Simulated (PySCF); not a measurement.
A species of formula C5H9FO2Si has this rotational fingerprint, computed with PBE0/pcSseg-1 in PySCF (dipole) on a GFN2-xTB geometry, gas phase:

- Rotational constants: A = 2005, B = 931.7, C = 837.5 MHz
- Dipole components: |μa| = 1.09 D, |μb| = 1.94 D, |μc| = 0.47 D
- Inertial defect: -190.98 u·Å²
- κ: -0.84

Question: Which candidate fits, each taken in the one conformer that was computed?
A. `[O:1]=[C:2]1[CH2:3][O:4][C@@H:5]([CH2:6][CH2:7][F:8])[SiH2:9]1` with O4–C5–C6–C7 -179°, C5–C6–C7–F8 -62°, O1–C2–C3–O4 165°, C2–C3–O4–C5 43°, C3–O4–C5–C6 -170°, O4–C5–Si9–C2 29°
B. `[O:1]=[CH:2]/[CH:3]=[C:4](\[CH2:5][CH2:6][F:7])[SiH2:8][OH:9]` with O1–C2–C3–C4 171°, C3–C4–C5–C6 -82°, C4–C5–C6–F7 -67°, C3–C4–Si8–O9 101°, C4–Si8–O9–H 41°
C. `[CH3:1]/[C:2](=[CH:3]/[CH:4]=[O:5])[O:6][SiH2:7][CH2:8][F:9]` with C2–C3–C4–O5 180°, C1–C2–O6–Si7 -3°, C2–O6–Si7–C8 178°, O6–Si7–C8–F9 179°
D. `[CH3:1][O:2][C@@H:3]1[CH:4]=[C:5]([F:6])[SiH2:7][O:8][CH2:9]1` with C1–O2–C3–C4 -175°, O2–C3–C4–C5 -58°, C4–C5–Si7–O8 -32°, C5–Si7–O8–C9 27°, Si7–O8–C9–C3 15°
E. `[CH3:1][SiH2:2][CH2:3][C:4]([F:5])([CH:6]=[O:7])[CH:8]=[O:9]` with C1–Si2–C3–C4 57°, Si2–C3–C4–F5 -65°, C3–C4–C6–O7 -121°, C3–C4–C8–O9 -62°

Answer: E. It is C[SiH2]CC(F)(C=O)C=O, an asymmetric top, point group C1. The candidates at the same level (rigid rotor, commonest isotopes):

```json
{"SMILES": "CO[C@@H]1C=C(F)[SiH2]OC1", "A (MHz)": "2133", "B (MHz)": "1164", "C (MHz)": "1004", "μa (D)": "2.93", "μb (D)": "0.83", "μc (D)": "0.81", "Δ (u·Å²)": "-167.82", "point group": "C1", "rotor": "asymmetric top"}
{"SMILES": "C/C(=C/C=O)O[SiH2]CF", "A (MHz)": "2141", "B (MHz)": "627.5", "C (MHz)": "491.1", "μa (D)": "2.09", "μb (D)": "3.75", "μc (D)": "0.08", "Δ (u·Å²)": "-12.46", "point group": "near Cs", "rotor": "asymmetric top"}
{"SMILES": "C[SiH2]CC(F)(C=O)C=O", "A (MHz)": "2005", "B (MHz)": "931.7", "C (MHz)": "837.5", "μa (D)": "1.09", "μb (D)": "1.94", "μc (D)": "0.47", "Δ (u·Å²)": "-190.98", "point group": "C1", "rotor": "asymmetric top"}
{"SMILES": "O=C1CO[C@@H](CCF)[SiH2]1", "A (MHz)": "2832", "B (MHz)": "874.3", "C (MHz)": "695.2", "μa (D)": "2.90", "μb (D)": "1.80", "μc (D)": "0.99", "Δ (u·Å²)": "-29.49", "point group": "C1", "rotor": "asymmetric top"}
{"SMILES": "O=C/C=C(\\CCF)[SiH2]O", "A (MHz)": "1682", "B (MHz)": "885.7", "C (MHz)": "667.4", "μa (D)": "1.22", "μb (D)": "2.54", "μc (D)": "2.46", "Δ (u·Å²)": "-113.75", "point group": "C1", "rotor": "asymmetric top"}
```

`O=C/C=C(\CCF)[SiH2]O` has C 20 % too low; `C/C(=C/C=O)O[SiH2]CF` has C 41 % too low; `CO[C@@H]1C=C(F)[SiH2]OC1` has B 25 % too high; `O=C1CO[C@@H](CCF)[SiH2]1` has A 41 % too high. No structure here is proved a minimum.

Cost: 5 timed runs behind this (PBE0/pcSseg-1 NMR shielding; inputs of 18 atoms) took 35 to 70 s of wall time each (median 45 s), on one thread of various Arm Neoverse processors. The hosts were shared with other jobs, which can slow a run.
